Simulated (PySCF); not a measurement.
The numbers below are computed, except where a source is named.
## Ge2PH6O3

The system: Ge2PH6O3, a small molecule; neutral, doublet. The structure, one conformer, was relaxed in the gas phase by PBE0-D3(BJ)/def2-SVP. No frequency run checks that it is a minimum.

SMILES: O=[P]([O][GeH3])[O][GeH3]

```xyz
12

P     0.209   -1.305   -0.737
O     1.211   -2.228   -0.120
O     0.556    0.268   -0.510
Ge    2.194    0.818    0.073
O    -1.293   -1.401   -0.169
Ge   -2.418   -0.013    0.156
H     3.257    0.226   -0.857
H     2.091    2.342   -0.057
H     2.351    0.365    1.528
H    -1.907    0.733    1.394
H    -2.454    0.878   -1.091
H    -3.758   -0.712    0.409
```
Atom numbers follow the order of the file, from 1.

EPR values by unrestricted B3LYP, IGLO-III on O P, def2-TZVP-core on Ge, pcH-1 on H (-core: s and p functions uncontracted, three tight s functions added).

Task: Predict g and the largest hyperfine couplings. Where does the spin sit?

Result: g = 2.0015, 2.0035, 2.0050. The spin sits on P1 (64 %, bonded to 3 O) by Mulliken populations.
```
atom  isotope  isotropic (MHz)  dipolar, principal values (MHz)
  P1      31P           2019.4            -151.0, -139.0, 290.0
  O5      17O            -80.9                -35.1, 17.1, 18.0
  O3      17O            -74.9                -30.5, 14.9, 15.6
  O2      17O            -21.9                -76.8, 37.9, 38.8
  H9       1H              7.5                  -1.4, -0.9, 2.2
 H10       1H              6.3                  -1.3, -0.9, 2.2
```

Task: How do the isotropic couplings move with BHandHLYP?

Result: P1 2019.4 to 2095.8 MHz, O5 -80.9 to -80.6 MHz, O3 -74.9 to -75.4 MHz, O2 -21.9 to -29.5 MHz.

Hyperfine couplings lack scalar relativity, which matters from Cu on.

Cost: two timed runs behind this (inputs of 12 atoms) took 7.9 min of wall time each, on one thread of Arm Neoverse V1. The hosts were shared, so the times are rough.
